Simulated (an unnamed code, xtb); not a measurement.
## Relaxing a trial structure of CH8Si2Sn

The starting geometry of this gas-phase singlet was built from a drawn formula by distance geometry and a force field; its bonds are those of `[SiH3][SiH2][C][SnH3]`.

```
atom    x (Å)    y (Å)    z (Å)
   C  -1.0910  -2.0591  -0.9239
  Si   1.2081  -0.2210   0.7252
  Si  -0.2440  -1.8911   0.6789
  Sn  -2.3178  -0.3474  -1.2961
   H   0.5050   1.0553   0.4829
   H   2.1795  -0.4485  -0.4175
   H   1.9118  -0.1469   1.9899
   H  -1.2672  -1.6670   1.7630
   H   0.5075  -3.1496   1.0286
   H  -3.2447  -0.5572  -2.7712
   H  -1.2954   1.0898  -1.4360
   H  -3.4130  -0.1464   0.0341
```

Q: Predict what it relaxes into with r2SCAN-D4/def2-SVP.

A: It rearranges to `[SiH2]=[C]([SiH3])[SnH3]`. Contacts that open: Si2–Si3 (2.21 → 3.12 Å). Contacts that close: C1–Si2 (3.37 → 1.85 Å).

The energy falls by 3.59 eV over 33 steps:

```json
{"step": "1", "E − E(last) (eV)": "3.590"}
{"step": "5", "E − E(last) (eV)": "2.754"}
{"step": "8", "E − E(last) (eV)": "1.302"}
{"step": "12", "E − E(last) (eV)": "0.480"}
{"step": "15", "E − E(last) (eV)": "0.079"}
{"step": "19", "E − E(last) (eV)": "0.030"}
{"step": "22", "E − E(last) (eV)": "0.020"}
{"step": "26", "E − E(last) (eV)": "0.004"}
{"step": "29", "E − E(last) (eV)": "0.001"}
{"step": "33", "E − E(last) (eV)": "0.000"}
```

Final geometry (Å):

```xyz
12

C    -0.4970   -0.8841    0.1882
Si    1.2206   -0.2341   -0.0622
Si   -0.8393   -2.0825    1.3684
Sn   -2.0872   -0.1183   -1.0270
H     1.2798    1.2446    0.1736
H     1.6867   -0.4647   -1.4677
H     2.1903   -0.8958    0.8677
H    -2.2023   -2.6324    1.6036
H     0.2009   -2.6729    2.2552
H    -1.7447   -0.4316   -2.6784
H    -2.2202    1.5757   -0.7903
H    -3.5486   -0.8930   -0.5731
```

From the same start GFN2-xTB reaches the same bonding as this run.

No frequencies were run, so the end isn't proven a minimum. Atoms past krypton carry core potentials, without spin–orbit terms. Run with the unnamed code, 51 s on 2 threads of Intel(R) Xeon(R) 6975P-C (Granite Rapids), on a shared host.
